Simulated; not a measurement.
The numbers below are computed, except where a source is named.
Coulomb parameter of the 6d shell of the seaborgium ion Sg+ in the model configuration [Rn] 5f14 6d1 7s2 7p2, as a second difference U = [E(n + 0.5) + E(n - 0.5) - 2 E(n)] / (0.5)^2 with all orbitals relaxed. "Bare": the charge of the atom changes with n. "Screened": the 7p shell takes up the change at fixed total charge, which measures U(6d,6d) + U(7p,7p) - 2 U(6d,7p). Level of theory: scalar-relativistic Kohn-Sham, LDA (Slater exchange, Perdew-Wang correlation), spin-unpolarised, spherical densities, point nucleus (a radial shooting solver on a logarithmic mesh with Libxc functionals).

case,configuration,E - E(n) (eV)
start,[Rn] 5f14 6d1 7s2 7p2,0.000
bare +0.5,[Rn] 5f14 6d1.5 7s2 7p2,-7.511
bare -0.5,[Rn] 5f14 6d0.5 7s2 7p2,9.850
screened +0.5,[Rn] 5f14 6d1.5 7s2 7p1.5,-3.823
screened -0.5,[Rn] 5f14 6d0.5 7s2 7p2.5,4.218

U(bare) = 9.355 eV, U(screened by 7p) = 1.582 eV, against the Slater integral F0(6d,6d) = 12.369 eV with frozen orbitals.

Cost: 5 timed runs behind this needed 0.16 to 0.18 s of wall time each (median 0.16 s), on one thread (processor not recorded).
